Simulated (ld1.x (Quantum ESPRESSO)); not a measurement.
# polonium (Po): what ld1.x (Quantum ESPRESSO) 7.5 does with a changed input

Command:

```bash
ld1.x < Po.in > Po.out
```

Input:

```
&input
   title='Po', zed=84., rel=3, dft='PBE', iswitch=3,
   config='[Xe] 4f14 5d10 6s2 6p2',
   nld=3, rlderiv=1.95, eminld=-6.0, emaxld=5.0, deld=0.02
 /
 &inputp
   pseudotype=2, tm=.false., rho0=0.005, lloc=0,
   nlcc=.true., rcore=1.10,
   file_pseudopw='Po.UPF', file_wfcaegen='ae.wfc', file_wfcncgen='nc.wfc', file_beta='beta', file_chi='chi'
 /
3
6P  2  1   2.00   0.00  1.80  1.80  0.0
5D  3  2  10.00   0.00  1.55  1.55  0.0
6S  1  0   2.00   0.00  1.60  1.60  0.0
 &test
   configts(1)='5d10 6s2 6p2'
 /
```

Output:

```
Program LD1 v.7.5

 %%%%%%%%%%%%%%%%%%%%%%%%%%%%%%%%%%%%%%%%%%%%%%%%%%%%%%%%%%%%%%%%%%%%%%%%%%%%%%
     Error in routine ld1_readin (1):
     wrong rel
 %%%%%%%%%%%%%%%%%%%%%%%%%%%%%%%%%%%%%%%%%%%%%%%%%%%%%%%%%%%%%%%%%%%%%%%%%%%%%%

     stopping ...
```

Task: This input was made by a single change from one that runs to its end. What was changed?

Result: The change: rel changed from 1 to 3. The program refuses the input: "ld1_readin: wrong rel".
